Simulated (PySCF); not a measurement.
A PySCF script (with the pyscf-properties extension) for the NMR shieldings of SMILES [C@@H]1(C#C)[GeH2]/[C](=C/F)C1=C, C$_{7}$H$_{7}$FGe, on a GFN2-xTB geometry:

```python
import basis_set_exchange as bse
import numpy as np
from pyscf import gto, dft
from pyscf.prop import nmr

atoms = """
C     3.180285    0.339806   -0.565259
C     2.163298    0.220915    0.057315
C     0.920784    0.084077    0.763235
Ge    0.014485   -1.725798    0.847496
C    -1.243375   -0.483495   -0.009258
C    -2.490776   -0.539385   -0.452465
F    -3.132325    0.508266   -1.005139
C    -0.287279    0.629715    0.005627
C    -0.392957    1.836329   -0.531465
H     4.077303    0.451282   -1.097206
H     1.012030    0.557643    1.746586
H    -0.385721   -2.306520    2.185497
H     0.542012   -2.842040   -0.016215
H    -3.121675   -1.416751   -0.417333
H     0.413420    2.547988   -0.462213
H    -1.277108    2.146912   -1.060615
"""
names = dict.fromkeys(["C", "Ge", "F", "H"], "pcSseg-1")
basis = {el: gto.basis.parse(bse.get_basis(n, elements=[el], fmt="nwchem")) for el, n in names.items()}
mol = gto.M(atom=atoms, basis=basis, charge=0, verbose=0)
mf = dft.RKS(mol, xc="PBE0")
mf.grids.level = 2
mf.grids.alignment = dft.numint.BLKSIZE   # the property module wants whole blocks of grid points
mf.conv_tol = 1e-9
mf.kernel()

calc = nmr.RKS(mf)   # GIAO
C = mf.mo_coeff
Co = C[:, mf.mo_occ > 0]
resp = mf.gen_response(singlet=True, hermi=2)
def vind(x):   # induced exchange potential for any number of trial vectors
    d = np.einsum("pi,xij,qj->xpq", C, 2 * x.reshape(-1, C.shape[1], Co.shape[1]), Co, optimize=True)
    return np.einsum("xpq,pi,qj->xij", resp(d - d.transpose(0, 2, 1)), C, Co, optimize=True).ravel()
mo1, _ = nmr.rhf.solve_mo1(calc, with_cphf=vind)
sigma = calc.kernel(mo1)
for i, s in enumerate(sigma):   # ppm
    w = np.linalg.eigvalsh((s + s.T) / 2)
    print("%2d %-2s iso %8.1f  s11 %8.1f  s22 %8.1f  s33 %8.1f" % (i, mol.atom_pure_symbol(i), w.mean(), *w))
```

**Question.** Give the expected output.

**Answer.** 
```
 0 C  iso    109.9  s11     42.8  s22     47.9  s33    239.0
 1 C  iso     97.6  s11     -8.2  s22      3.4  s33    297.5
 2 C  iso    157.4  s11    137.7  s22    158.5  s33    176.1
 3 Ge iso   1466.2  s11   1363.6  s22   1490.3  s33   1544.7
 4 C  iso     62.5  s11    -23.6  s22     83.2  s33    127.8
 5 C  iso     26.5  s11    -58.1  s22     63.4  s33     74.2
 6 F  iso    254.4  s11    114.8  s22    240.5  s33    408.1
 7 C  iso     33.8  s11    -75.4  s22     52.1  s33    124.8
 8 C  iso     61.8  s11    -45.6  s22     70.5  s33    160.5
 9 H  iso     29.9  s11     24.9  s22     25.1  s33     39.8
10 H  iso     28.1  s11     24.3  s22     27.3  s33     32.7
11 H  iso     26.6  s11     20.9  s22     21.0  s33     37.8
12 H  iso     26.7  s11     21.2  s22     21.6  s33     37.3
13 H  iso     25.1  s11     20.9  s22     25.4  s33     29.0
14 H  iso     25.8  s11     22.2  s22     24.6  s33     30.4
15 H  iso     25.5  s11     23.1  s22     23.8  s33     29.7
```

These numbers come from an equivalent density-fitted implementation of the same equations, which agrees with the script to about 0.01 ppm for H and up to a few tenths of a ppm for heavy atoms, so last digits may differ.

Relativistic effects, spin–orbit coupling among them, are left out; they matter for Ge and for the light atoms bonded to it.

Size and cost of the density-fitted run: 212 basis functions, 93 s wall time on 1 thread of an Arm Neoverse N1, shared host; peak memory 1 GiB.
